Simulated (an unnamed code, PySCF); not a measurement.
Stretching the Al1–H2 bond in AlClFH (SMILES [F][AlH][Cl]) (multiplicity 1 held, fragments rigid). Energies count from the point at 1.555 Å.
Geometry at that point (charge 0, multiplicity 1):
| atom | x (Å) | y (Å) | z (Å) |
|---|---|---|---|
| Al | -0.5612 | 0.1772 | -0.4707 |
| H | -1.7558 | -0.3699 | -1.3032 |
| F | -0.2159 | 1.7862 | -0.4960 |
| Cl | 0.6468 | -1.0594 | 0.6992 |

R- and RO- levels are restricted; in cc, def2 and unpolarised 6-31G sets they are followed outwards from rest. Unrestricted levels (U-) break spin symmetry where that is lower. Active spaces are followed from a long bond inwards. Curves can end on different states.

Cores are frozen in the correlated methods. Rows in 6-31G* carry no dispersion term and start afresh at each structure (6-31G* with six Cartesian d functions). MP2/6-31G* freezes PySCF's default core.

Run with the unnamed code (Gaussian orbitals); PySCF for 6-31G* rows. Values without a source in brackets are computed.

```
level                                 energy at R = 4.977 Å (kcal/mol)
------------------------------------  --------------------------------
R-HF/cc-pV(T+d)Z                                                165.01
R-PBE/cc-pV(T+d)Z                                               111.32
R-r2SCAN/cc-pV(T+d)Z                                            121.40
U-wB97X-V/cc-pV(T+d)Z                                            89.19
R-MP2/6-31G*                                                    108.70
U-SCS-MP2/cc-pV(T+d)Z                                            87.79
R-CCSD/cc-pV(T+d)Z                                               95.90
CASSCF(2,2)/cc-pV(T+d)Z                                              ?
SC-NEVPT2 on CASSCF(2,2)/cc-pV(T+d)Z                                 ?
```

At 4.977 Å the bond is all but broken, and R-CCSD, built on a closed-shell reference, ends too high: this is a failure of the method, not the bond's true energy.

### Question
Fill in the missing entries.

### Answer

- CASSCF(2,2)/cc-pV(T+d)Z, energy at R = 4.977 Å (kcal/mol): 77.41
- SC-NEVPT2 on CASSCF(2,2)/cc-pV(T+d)Z, energy at R = 4.977 Å (kcal/mol): 82.92

Doubts at one or more of the structures used: a restricted determinant that unrestricted orbitals would lower (R-HF/cc-pV(T+d)Z, R-PBE/cc-pV(T+d)Z, R-r2SCAN/cc-pV(T+d)Z, R-MP2/6-31G*, R-CCSD/cc-pV(T+d)Z); a spin-contaminated determinant (U-wB97X-V/cc-pV(T+d)Z, U-SCS-MP2/cc-pV(T+d)Z); other coupled-cluster roots lie near (R-CCSD/cc-pV(T+d)Z); T1 above 0.05 (R-CCSD/cc-pV(T+d)Z).

The unnamed code is a program for electronic structure.
